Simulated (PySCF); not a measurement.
This script is equivalent to a calculation on Po (polonium, neutral).

```python
from pyscf import gto, scf, dft, mp, cc
import basis_set_exchange as bse
txt = bse.get_basis("aug-cc-pwCVDZ-PP", elements=["Po"], fmt="nwchem", header=False)
cut = txt.index("\nECP")
mol = gto.M(atom="Po 0 0 0", charge=0, spin=2, symmetry="D2h",
            basis=gto.basis.parse(txt[:cut]),
            ecp={"Po": gto.basis.parse_ecp(txt[cut:])})
mf = dft.UKS(mol, xc="R2SCAN")
mf.irrep_nelec = {'Ag': (4, 4), 'B1g': (1, 1), 'B2g': (1, 1), 'B3g': (1, 1), 'B1u': (2, 1), 'B2u': (2, 2), 'B3u': (2, 1)}
mf.kernel()
```

(1) What total energy does it give?

(2) Which occupied shell lies highest, and where?

(3) What is ⟨S²⟩, and what would a pure spin state give?

Energies and moments cover only the electrons outside the core potential. Spin-orbit coupling is strong in this species (close to jj coupling), so the high-spin LS determinant is a model state, not a physical level.

Results:

(1) -237.896 hartree (calculated).

(2) 6p β, at -5.117 eV.

(3) 2.004, against 2.00.
